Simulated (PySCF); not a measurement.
## Correlation energy of S⁺ (sulfur, charge +1)

[Ne] 3s2 3p2 4s1, high-spin 4P determinant (an excited configuration). Calculation: PySCF 2.14, in dyall-av3z; scalar relativity by spin-free X2C-1e. Frozen: [Ne]; 5 electrons correlated; the 23 highest virtual orbitals of each spin left out.

| level | correlation energy (mhartree) |
| --- | --- |
| CCSD | -102.99 |
| (T) | -3.36 |
| CCSD(T) | -106.35 |

Diagnostics: T1 = 0.015, D1 = 0.0450, largest double amplitude 0.098.

Q: Is a single reference adequate?

A: Mostly. T1 lies below 0.03, but a double amplitude of this size points to a near-degeneracy that CCSD handles and MP2 describes poorly.
